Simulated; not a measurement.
Born–Oppenheimer molecular dynamics of FGeH7O2Si (12 atoms, charge 0, multiplicity 1). It starts at the highest image of a converged band. Of that band: A structure lower than the first end lies on the path between it and the top, so the climb from that side starts below the end, which may itself be a saddle point or a shallow side well. Neighbouring images differ by up to 2.8 eV, so the band resolves the path poorly. A vibrational analysis at the climbing image gives one clearly imaginary mode, 730i cm⁻¹: a first-order saddle point.

Method: RKS BHLYP/def2-SVP.

- ensemble: NVE (velocity Verlet)
- time step: 0.5 fs
- steps asked: 200
- starting velocities drawn for: 100 K
- seed: 10079

Frames 5 fs apart, positions in Å.

Velocities at 35 fs (Å/ps):

```
Ge 2.67 -4.49 0.12
O -3.77 6.45 10.13
H -6.17 30.74 5.47
F 0.24 4.05 -4.35
H -8.09 5.49 16.13
O -3.83 2.21 -1.72
H -6.97 2.97 -15.27
Si -1.18 1.82 -3.49
H -9.14 -10.32 14.57
H -1.85 6.98 -2.24
H -16.96 21.66 0.94
H 5.85 1.14 17.72
```

```xyz
12
Properties=species:S:1:pos:R:3 time_fs=35 energy_less_start_eV=-0.351 T=372
Ge -0.193 -0.107 0.009
O 0.049 0.405 2.016
H -0.601 0.792 2.618
F 1.174 0.224 -1.007
H -0.974 1.171 -0.137
O -1.365 -1.387 -0.386
H -0.959 -2.232 -0.309
Si 1.489 -2.282 1.095
H 1.135 -3.467 0.273
H 2.936 -2.036 0.864
H 1.385 -2.787 2.521
H 0.515 -0.343 2.446
12
Properties=species:S:1:pos:R:3 time_fs=40 energy_less_start_eV=-0.542 T=520
Ge -0.178 -0.133 0.010
O 0.030 0.437 2.074
H -0.586 0.918 2.620
F 1.175 0.245 -1.031
H -1.014 1.179 -0.051
O -1.385 -1.369 -0.396
H -0.985 -2.254 -0.386
Si 1.482 -2.270 1.076
H 1.083 -3.515 0.338
H 2.926 -2.003 0.857
H 1.295 -2.651 2.508
H 0.481 -0.259 2.516
12
Properties=species:S:1:pos:R:3 time_fs=45 energy_less_start_eV=-0.810 T=727
Ge -0.160 -0.164 0.013
O 0.010 0.476 2.132
H -0.568 1.040 2.675
F 1.171 0.268 -1.058
H -0.993 1.091 0.030
O -1.405 -1.348 -0.412
H -1.052 -2.226 -0.468
Si 1.467 -2.249 1.052
H 1.046 -3.520 0.399
H 2.912 -1.990 0.857
H 1.206 -2.476 2.508
H 0.436 -0.204 2.702
12
Properties=species:S:1:pos:R:3 time_fs=50 energy_less_start_eV=-1.072 T=930
Ge -0.136 -0.202 0.018
O -0.007 0.514 2.204
H -0.521 1.132 2.703
F 1.161 0.291 -1.088
H -0.972 1.048 0.092
O -1.428 -1.324 -0.434
H -1.127 -2.221 -0.551
Si 1.444 -2.216 1.024
H 1.028 -3.506 0.440
H 2.899 -2.001 0.860
H 1.139 -2.284 2.503
H 0.332 -0.069 2.865
12
Properties=species:S:1:pos:R:3 time_fs=55 energy_less_start_eV=-1.351 T=1146
Ge -0.107 -0.245 0.024
O -0.023 0.552 2.290
H -0.522 1.290 2.683
F 1.144 0.313 -1.119
H -0.938 1.060 0.143
O -1.453 -1.300 -0.464
H -1.218 -2.221 -0.637
Si 1.412 -2.169 0.997
H 1.005 -3.502 0.454
H 2.880 -2.019 0.853
H 1.105 -2.116 2.446
H 0.278 0.003 3.024
12
Properties=species:S:1:pos:R:3 time_fs=60 energy_less_start_eV=-1.590 T=1330
Ge -0.075 -0.291 0.029
O -0.039 0.591 2.388
H -0.492 1.399 2.607
F 1.117 0.332 -1.150
H -0.822 0.997 0.195
O -1.479 -1.276 -0.501
H -1.315 -2.177 -0.711
Si 1.372 -2.111 0.969
H 0.969 -3.448 0.471
H 2.840 -2.015 0.820
H 1.083 -2.010 2.420
H 0.220 0.099 3.175
12
Properties=species:S:1:pos:R:3 time_fs=65 energy_less_start_eV=-1.758 T=1460
Ge -0.040 -0.340 0.032
O -0.050 0.625 2.488
H -0.457 1.481 2.596
F 1.084 0.344 -1.180
H -0.721 0.972 0.297
O -1.500 -1.247 -0.541
H -1.390 -2.176 -0.792
Si 1.329 -2.044 0.943
H 0.892 -3.372 0.473
H 2.792 -1.960 0.749
H 1.069 -1.975 2.421
H 0.126 0.277 3.347
12
Properties=species:S:1:pos:R:3 time_fs=70 energy_less_start_eV=-1.690 T=1408
Ge -0.006 -0.387 0.030
O -0.059 0.655 2.593
H -0.422 1.558 2.594
F 1.044 0.348 -1.209
H -0.649 0.950 0.446
O -1.509 -1.214 -0.582
H -1.444 -2.120 -0.858
Si 1.286 -1.978 0.927
H 0.781 -3.299 0.438
H 2.734 -1.854 0.644
H 1.076 -1.987 2.384
H 0.024 0.486 3.556
12
Properties=species:S:1:pos:R:3 time_fs=75 energy_less_start_eV=-1.481 T=1246
Ge 0.021 -0.427 0.022
O -0.067 0.691 2.718
H -0.365 1.565 2.523
F 1.000 0.342 -1.238
H -0.559 0.817 0.582
O -1.505 -1.173 -0.621
H -1.461 -2.072 -0.925
Si 1.253 -1.926 0.920
H 0.694 -3.189 0.378
H 2.662 -1.728 0.521
H 1.095 -2.008 2.383
H -0.058 0.660 3.658
12
Properties=species:S:1:pos:R:3 time_fs=80 energy_less_start_eV=-1.220 T=1044
Ge 0.037 -0.456 0.006
O -0.074 0.727 2.849
H -0.312 1.572 2.428
F 0.952 0.328 -1.266
H -0.523 0.743 0.724
O -1.486 -1.126 -0.658
H -1.450 -2.030 -1.002
Si 1.238 -1.898 0.928
H 0.661 -3.109 0.297
H 2.600 -1.626 0.415
H 1.132 -2.015 2.403
H -0.123 0.812 3.808
12
Properties=species:S:1:pos:R:3 time_fs=85 energy_less_start_eV=-1.264 T=1078
Ge 0.040 -0.471 -0.017
O -0.079 0.761 2.986
H -0.245 1.522 2.448
F 0.904 0.308 -1.296
H -0.514 0.710 0.798
O -1.458 -1.081 -0.695
H -1.424 -1.940 -1.071
Si 1.246 -1.901 0.952
H 0.698 -3.103 0.237
H 2.570 -1.581 0.368
H 1.189 -2.009 2.401
H -0.205 1.038 3.899
12
Properties=species:S:1:pos:R:3 time_fs=90 energy_less_start_eV=-1.533 T=1286
Ge 0.031 -0.472 -0.043
O -0.082 0.793 3.129
H -0.189 1.503 2.497
F 0.861 0.287 -1.331
H -0.491 0.670 0.762
O -1.433 -1.039 -0.736
H -1.401 -1.899 -1.175
Si 1.276 -1.931 0.983
H 0.819 -3.148 0.267
H 2.595 -1.598 0.403
H 1.249 -2.008 2.453
H -0.276 1.253 3.935
```

Of the whole run (100 fs, mean temperature of the second half 1281 K): The conserved energy stayed within 0.057 meV per atom of its start (net change 0.022 meV per atom), so the integration is sound. The kinetic energy rose, since the run started high on the potential surface and went downhill. It ends in pieces (FGeH5OSi + H2O), so much of that is their flight and rotation, not heat. A run of 0.1 ps of so small a system gives no equilibrium averages. The orbitals stay closed-shell, which can raise the energy where a bond breaks towards radicals; this wasn't checked here.

The run took 3 min on 4 threads of AMD EPYC 9R45 96-Core Processor (Zen 5), on a shared host, peak memory 0.35 GiB.
